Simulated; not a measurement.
`C/N=C\[SiH3]` + `S[CH2][GeH3]` → `[SiH3]S[CH2][GeH3]` + `C=NC` at 400 K and 1 bar (ligand exchange at the Si–C bond).

Gas-phase electronic energies from the program, PBE0-D4/def2-TZVP geometries. CBS: MP2 limit from def2 TZ/QZ plus the TZ coupled-cluster correction, frozen cores. For Ge outer-core shells are correlated without core-valence functions, which leaves a few kJ/mol of doubt a bond. Scalar relativity is left out up to krypton. One conformer a species, not always the lowest.

| species | CCSD(T)/CBS energy (Eh) | H − E (kJ/mol) | S (J/(mol·K)) |
| --- | --- | --- | --- |
| `C/N=C\[SiH3]` | -424.05135 | 247.9 | 348.5 |
| `S[CH2][GeH3]` | -2515.53503 | 184.7 | 349.2 |
| `[SiH3]S[CH2][GeH3]` | -2805.83640 | 240.5 | 422.0 |
| `C=NC` | -133.77870 | 198.2 | 278.7 |

H − E and S are ideal-gas, rigid-rotor, harmonic terms from PBE0-D4/def2-TZVP, for one conformer and one mirror image of each species. 1 Eh = 2625.50 kJ/mol, R = 8.31446 J/(mol·K).

**Question.** By hand: ΔE, ΔH, ΔS and ΔG.

**Answer.** ΔE = (-2805.83640) + (-133.77870) − (-424.05135) − (-2515.53503) = -0.02872 Eh = -75.4 kJ/mol. Δ(H − E) = 240.5 + 198.2 − 247.9 − 184.7 = 6.1, so ΔH = -69.3 kJ/mol. ΔS = 422.0 + 278.7 − 348.5 − 349.2 = 3.0 J/(mol·K). ΔG = -69.3 − 400 × (3.0)/1000 = -70.5 kJ/mol.

**Question.** By hand: the equilibrium constant, and the temperature at which ΔG would vanish if ΔH and ΔS stayed fixed.

**Answer.** log₁₀ K = −ΔG/(RT ln 10) = 9.2. ΔH and −TΔS have one sign here, so there is no such temperature. One of them is within its doubt of zero, so this could turn.

The number of gas molecules stays the same, so ΔS is small and ΔH decides. A doubt of 5 kJ/mol in ΔE shifts log₁₀ K by 0.7 here. Other conformers and mirror images would add mixing entropy, several J/(mol·K) or more a flexible species. Modes under 60 cm⁻¹, often nearly free rotors, make the harmonic entropy too high. These are equilibria of isolated gas molecules and say nothing of rates. Largest T1 diagnostic: 0.012 (customary marks: 0.02 for closed shells, 0.045 for open ones).

Wall times of runs on species here (8 to 12 atoms): PBE0-D4/def2-TZVP relaxation (4 runs), 23 to 32 s each; PBE0-D4/def2-TZVP vibrational analysis (4 runs), 58 s to 3.5 min each. They ran on 2 to 4 threads of Arm Neoverse V1 or Arm Neoverse V2 (where recorded). Some hosts were shared with other jobs. The program was a development build.
